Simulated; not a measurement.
Isolated molecules relaxed with PBE0-D4/def2-TZVP; ΔE leaves out vibrations. CCSD(T)/CBS adds triple-zeta CCSD(T) − MP2 to the extrapolated MP2 energy (def2 sets, frozen cores). Functionals use def2-TZVPP. For Se outer-core shells are correlated without core-valence functions, which leaves a few kJ/mol of doubt a bond. Scalar relativity is left out up to krypton. One conformer a species, not always the lowest.

Reaction (formal exchange of groups at the Si–Se bond): `[SeH][SiH]1BC1` + `CC(=N)F` → `F[SiH]1BC1` + `CC(=N)[SeH]`

`[SeH][SiH]1BC1`:

```xyz
9

Se   -1.325    1.172    1.938
Si   -0.509   -0.341    0.460
B    -0.529   -0.121   -1.414
C     0.906   -0.105   -1.064
H    -0.584    0.590    3.065
H     0.132   -1.436    1.218
H    -1.140    0.513   -2.209
H     1.435   -0.869   -0.489
H     1.613    0.596   -1.506
```

`CC(=N)F`:

```xyz
8

C    -0.602    0.204    0.537
C     0.623    0.104   -0.303
N     0.971   -0.716   -1.176
F     1.469    1.105   -0.023
H    -1.297   -0.604    0.317
H    -0.327    0.170    1.594
H    -1.093    1.164    0.359
H     0.257   -1.427   -1.305
```

`F[SiH]1BC1`:

Cartesian coordinates in Å:
```
F 0.148 2.057 -0.822
Si 0.152 0.990 0.372
B -0.968 -0.523 0.496
C 0.064 -0.797 -0.538
H 1.256 1.427 1.261
H -1.446 -1.229 1.321
H 0.562 -1.756 -0.665
H 0.232 -0.169 -1.425
```

`CC(=N)[SeH]`:

Cartesian coordinates in Å:
```
C -0.211 -0.570 -0.851
C 0.433 0.170 0.274
N 1.683 0.211 0.406
Se -0.769 1.058 1.509
H -0.815 0.107 -1.459
H -0.871 -1.351 -0.468
H 0.566 -1.020 -1.469
H 1.995 0.748 1.213
H -2.012 0.647 0.846
```

CCSD(T)/CBS gives -0.58 eV.

(1) Another level gave -0.40 eV. Which?
A. PBE0-D4/def2-TZVPP
B. r2SCANh-D4/def2-TZVPP
C. B2PLYP/def2-TZVPP
D. MP2/def2-TZVPP

Largest T1 diagnostic among the species: 0.014.

Answers

(1) A. PBE0-D4 -0.40, r2SCANh-D4 -0.47, B2PLYP -0.55, MP2/def2-TZVPP -0.61 eV.

In def2-TZVPP, CCSD(T) changes the Hartree–Fock value by −0.08 eV (the triples alone add +0.00 eV) and MP2 changes it by −0.14 eV. At CCSD(T), def2-SVP lies +0.27 eV from the extrapolated value and def2-TZVPP +0.03 eV. Leaving LDA and LC-ωPBE aside and taking each functional with its dispersion term where it has one, the values, not all of them listed here, spread over 0.16 eV, from BLYP-D4 to HSE06-D4.

CCSD(T)/CBS has its own doubt, a few kJ/mol and more with outer-core shells, so smaller differences from it don't rank the levels.

Wall times of runs on species here (8 to 9 atoms): BLYP-D4/def2-TZVPP single point (4 runs), 1.1 to 2.3 s each; LC-wPBE/def2-TZVPP single point (4 runs), 1.9 to 2.7 s each; CCSD(T)/def2-SVP single point (4 runs), 2.4 to 4.2 s each; r2SCANh-D4/def2-TZVPP single point (4 runs), 2.2 to 4.7 s each; CCSD(T)/def2-TZVPP single point (4 runs), 50 s to 1.8 min each; PBE0-D4/def2-TZVP vibrational analysis (4 runs), 66 to 94 s each. They ran on 2 to 4 threads of Arm Neoverse V1 or Arm Neoverse V2 (where recorded). Some hosts were shared with other jobs. The program was a development build.
